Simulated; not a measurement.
Reactions of CH₇GaO₂Si (`CO[SiH](O)[GaH2]`).

Calculated with an electronic-structure code (gas phase, PBE0-D4/def2-TZVP geometries, no zero-point term in ΔE). CCSD(T)/CBS is the MP2 limit (def2-TZVPP, def2-QZVPP) plus CCSD(T) − MP2 in def2-TZVPP, frozen cores. This one scheme is used for every species. DFT in def2-TZVPP. B3LYP here is the variant with VWN-RPA as its local correlation; programs differ in this. Elements past krypton have def2 core potentials. For Ga, In outer-core shells are correlated without core-valence functions, which leaves a few kJ/mol of doubt a bond. Scalar relativity is left out up to krypton. Each species was taken in one conformer, which may not be the lowest.

| reaction | B3LYP-D4 (kJ/mol) | PBE0-D4 (kJ/mol) |
| --- | --- | --- |
| `CO[SiH](O)[GaH2]` + `[CH3][In]([OH])[F]` → `CO[SiH](O)F` + `[CH3][In]([OH])[GaH2]` | -155 | -153 |
| `CO[SiH](O)[GaH2]` + `[CH3][Al]([CH3])[Cl]` → `CO[SiH](C)O` + `[CH3][Al]([Cl])[GaH2]` | -25 | -28 |
| `CO[SiH](O)[GaH2]` + `CO[SiH](C)Cl` → `CO[Si@H](O)C[Si@@H](Cl)OC` + `[GaH3]` | -13 | -12 |
| `CO[SiH](O)[GaH2]` + `[OH][Al]([OH])[SiH3]` → `O[SiH]([SiH3])[GaH2]` + `C[O][Al]([OH])[OH]` | -15 | -15 |
| `CO[SiH](O)[GaH2]` + `O=C([SiH3])S` → `CO[SiH](O)[SiH3]` + `O=[C](S)[GaH2]` | 9 | 7 |
| `CO[SiH](O)[GaH2]` + `C=O` → `[GaH3]` + `CO[SiH](O)C=O` | 15 | 18 |

(1) Give the CCSD(T)/CBS values in the same order. (An estimate is asked.)

Largest T1 diagnostic: 0.017, for `O=C([SiH3])S`.

## Answers

(1) The program gave: -159, -28, -16, -14, 7, 15 kJ/mol.

Wall-clock times of runs on species here (4 to 20 atoms): PBE0-D4/def2-TZVPP single point (18 runs), 0.35 to 13 s each on 2 to 4 threads, plus one NVIDIA H100 GPU for 3 of the runs; PBE0-D4/def2-TZVP vibrational analysis (15 runs), 4 s to 4.1 min each on 2 to 4 threads, plus one NVIDIA H100 GPU for 3 of the runs. They ran on various AMD EPYC and Arm Neoverse processors (where recorded). Some hosts and some GPUs were shared, so the times are rough. The program was a development build.
